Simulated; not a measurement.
Species: No18+. Configuration: [Hg] 5f4. Method: non-relativistic Kohn-Sham, LDA (Slater exchange, Perdew-Wang correlation), spin-unpolarised, spherical densities, point nucleus; relativity is left out, which matters for an element this heavy; computed with a radial shooting solver on a logarithmic mesh with Libxc functionals.

Radial electron density D(r) = 4 pi r^2 rho(r):

r (bohr)  D(r) (e/bohr)
0.001523          16.41
0.002015          25.99
0.002666          39.85
0.003528          58.58
0.004668          81.45
0.006225          106.1
0.008237          125.1
0.0109            133.0
0.01442           129.0
0.01908           124.2
0.02525           137.3
0.03367           171.4
0.04455           193.5
0.05895           180.6
0.07799           169.4
0.1032            189.3
0.1365            176.8
0.1821            134.9
0.241             146.4
0.3188            123.6
0.4218            61.25
0.5582            51.82
0.7444            39.52
0.985             15.15
1.303             4.058
1.724            0.5845
2.282           0.02197
3.019         0.0001248

D(r) has 5 maxima, at r = 0.0112, 0.0456, 0.113, 0.259, 0.576 bohr, and minima at 0.0186, 0.0743, 0.193, 0.503 bohr, inside which lie 1.89, 11.44, 31.18, 62.42 electrons.

The calculation behind this needed 0.12 s of wall time on one thread (processor not recorded).
